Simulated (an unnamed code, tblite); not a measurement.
Cost and result up the ladder for W(CNMe)(CO)5 (C₇H₃NO₅W) (17 atoms). The state is a singlet with charge 0. Geometry: r2SCAN-D4/def2-SVP.

```xyz
17

W    -0.508   -0.936    0.532
C     0.399    0.737   -0.418
N     0.902    1.663   -0.944
C     1.502    2.768   -1.572
H     0.849    3.153   -2.371
H     2.468    2.477   -2.014
H     1.677    3.573   -0.841
C    -1.384   -2.552    1.449
O    -1.875   -3.459    1.963
C    -0.525   -1.942   -1.276
O    -0.535   -2.502   -2.282
C    -0.484    0.083    2.332
O    -0.471    0.650    3.334
C    -2.376   -0.151    0.113
O    -3.416    0.285   -0.121
C     1.367   -1.708    0.943
O     2.410   -2.138    1.173
```

The unnamed code on 4 threads of Arm Neoverse V2 on a shared host; xTB runs through tblite. Times are rough, summed over both states, and most runs start from the orbitals of an earlier one. PBE0-D4/def2-TZVP serves as the yardstick here, not as an exact answer. The other state is a doublet.

In the def2 sets W takes a core potential; there is no spin–orbit coupling. The xTB rows come from tblite. HOMO above LUMO, or a gap near zero within one spin, warns that the state may not be the lowest or that an electron is smeared out.

Raw xTB energies of ions are shifted by several eV.

| level | functions | wall time |
| --- | --- | --- |
| GFN1-xTB | 67 | – |
| GFN2-xTB | 64 | – |
| PBE-D4/def2-TZVP (with forces) | 461 | 76 s |
| r2SCAN-D4/def2-TZVP | 461 | 2.5 min |
| PBE0-D4/def2-TZVP | 461 | 2.6 min |

Estimate what each level gives for the vertical IE (eV).


| level | vertical IE (eV) | difference from PBE0-D4/def2-TZVP (eV) | remarks |
| --- | --- | --- | --- |
| GFN1-xTB | 14.13 | 6.25 | – |
| GFN2-xTB | 12.18 | 4.31 | – |
| PBE-D4/def2-TZVP (with forces) | 7.94 | 0.06 | gap within one spin near zero (+1 doublet) |
| r2SCAN-D4/def2-TZVP | 7.94 | 0.06 | – |
| PBE0-D4/def2-TZVP | 7.88 | 0.00 | – |
